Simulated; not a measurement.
Pb3+, configuration [Xe] 4f14 5d10 6s1 (the NIST ground configuration).

All-electron calculation, scalar-relativistic Kohn-Sham, exchange-only B88, spin-polarised, spherical densities, finite nucleus; open shells are filled with parallel spins first (spin-orbit coupling, left out, can overturn this in heavy ions); Fermi nuclear charge, rms radius 5.5012 fm. Program: a radial shooting solver on a logarithmic mesh with Libxc functionals.

Energy parts (Ry):
part                    energy
total              -41741.6742
kinetic             47155.1368
electron-nucleus  -104038.6211
Hartree             15906.1735
exchange             -764.3634

Orbitals (lengths in bohr, moments of r in powers of bohr; r(max) is where P^2 peaks; r(90%) holds 90 % of the orbital's charge):
orbital,occ.,eigenvalue (Ry),<r^4>,r(max),<1/r>,r(90%)
1s up,1,-6475.964,3.537e-07,0.009847,101.3,0.0294
1s down,1,-6475.961,3.537e-07,0.009847,101.3,0.0294
2s up,1,-1160.072,0.00005103,0.05716,23.79,0.105
2s down,1,-1160.071,0.00005103,0.05716,23.79,0.105
2p up,3,-995.8336,0.00004233,0.04760,20.91,0.100
2p down,3,-995.8328,0.00004233,0.04760,20.91,0.100
3s up,1,-279.9987,0.001831,0.1612,8.817,0.256
3s down,1,-279.9974,0.001831,0.1612,8.817,0.256
3p up,3,-232.8793,0.002042,0.1613,7.980,0.264
3p down,3,-232.8781,0.002042,0.1613,7.980,0.264
3d up,5,-184.6902,0.001568,0.1314,7.489,0.248
3d down,5,-184.6892,0.001568,0.1314,7.489,0.248
4s up,1,-64.92519,0.03999,0.3623,3.798,0.551
4s down,1,-64.92324,0.03998,0.3623,3.798,0.550
4p up,3,-49.47555,0.05373,0.3823,3.414,0.594
4p down,3,-49.47329,0.05372,0.3823,3.414,0.594
4d up,5,-31.55803,0.07228,0.3883,3.069,0.641
4d down,5,-31.55539,0.07227,0.3883,3.069,0.641
5s up,1,-12.59618,0.9582,0.7886,1.598,1.22
5s down,1,-12.59177,0.9551,0.7887,1.598,1.21
4f up,7,-11.77491,0.1191,0.3497,2.675,0.721
4f down,7,-11.77202,0.1190,0.3497,2.675,0.720
5p up,3,-8.31479,1.721,0.8815,1.366,1.41
5p down,3,-8.30678,1.703,0.8815,1.368,1.41
5d up,5,-3.54915,6.080,1.071,1.018,1.94
5d down,5,-3.51780,5.824,1.068,1.026,1.91
6s up,1,-2.73130,35.56,1.892,0.6058,3.01
6s down,0,-2.63556,35.72,1.880,0.6087,3.02
6p up,0,-1.90520,82.28,2.311,0.4860,3.72
6p down,0,-1.80895,86.97,2.313,0.4820,3.78
6d up,0,-1.06333,382.3,3.398,0.3337,5.48

The highest occupied level is 6s up at -37.161 eV. Spin moment in Bohr magnetons: 1. Summed over all electrons, <r^2> = 39.65 bohr^2, which gives a Langevin (diamagnetic) susceptibility term of -31.4 x 10^-6 cm^3/mol.

The run behind this took 0.3 s of wall time on one thread (processor not recorded).
